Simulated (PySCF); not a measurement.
trans-dichloroethylene cation (C2H2Cl2), SMILES Cl/C=C/Cl (connectivity only; charge and spin as stated), charge +1, multiplicity 2.

Geometry: r2SCAN-D4/def2-SVP. The spin state was assumed, not searched.

Computed with r2SCAN-D4/def2-SVP (PySCF 2.14.0).

Frequencies are harmonic and unscaled.

```json
[
 {"mode": "1", "ν (cm⁻¹)": "166", "IR (km/mol)": "5.8", "moving atoms (share of kinetic energy)": "C 63 %, Cl 27 %, H 10 %"},
 {"mode": "2", "ν (cm⁻¹)": "250", "IR (km/mol)": "9.7", "moving atoms (share of kinetic energy)": "C 64 %, Cl 26 %, H 10 %"},
 {"mode": "3", "ν (cm⁻¹)": "369", "IR (km/mol)": "0.0", "moving atoms (share of kinetic energy)": "Cl 88 %, C 10 %"},
 {"mode": "4", "ν (cm⁻¹)": "832", "IR (km/mol)": "47.8", "moving atoms (share of kinetic energy)": "H 88 %, C 12 %"},
 {"mode": "5", "ν (cm⁻¹)": "855", "IR (km/mol)": "0.0", "moving atoms (share of kinetic energy)": "H 52 %, C 47 %"},
 {"mode": "6", "ν (cm⁻¹)": "948", "IR (km/mol)": "0.0", "moving atoms (share of kinetic energy)": "C 67 %, H 17 %, Cl 16 %"},
 {"mode": "7", "ν (cm⁻¹)": "961", "IR (km/mol)": "173.6", "moving atoms (share of kinetic energy)": "C 66 %, Cl 27 %"},
 {"mode": "8", "ν (cm⁻¹)": "1240", "IR (km/mol)": "7.3", "moving atoms (share of kinetic energy)": "H 86 %, C 13 %"},
 {"mode": "9", "ν (cm⁻¹)": "1261", "IR (km/mol)": "0.0", "moving atoms (share of kinetic energy)": "H 65 %, C 34 %"},
 {"mode": "10", "ν (cm⁻¹)": "1464", "IR (km/mol)": "0.0", "moving atoms (share of kinetic energy)": "C 76 %, H 23 %"},
 {"mode": "11", "ν (cm⁻¹)": "3179", "IR (km/mol)": "68.8", "moving atoms (share of kinetic energy)": "H 92 %"},
 {"mode": "12", "ν (cm⁻¹)": "3181", "IR (km/mol)": "0.0", "moving atoms (share of kinetic energy)": "H 91 %, C 9 %"}
]
```
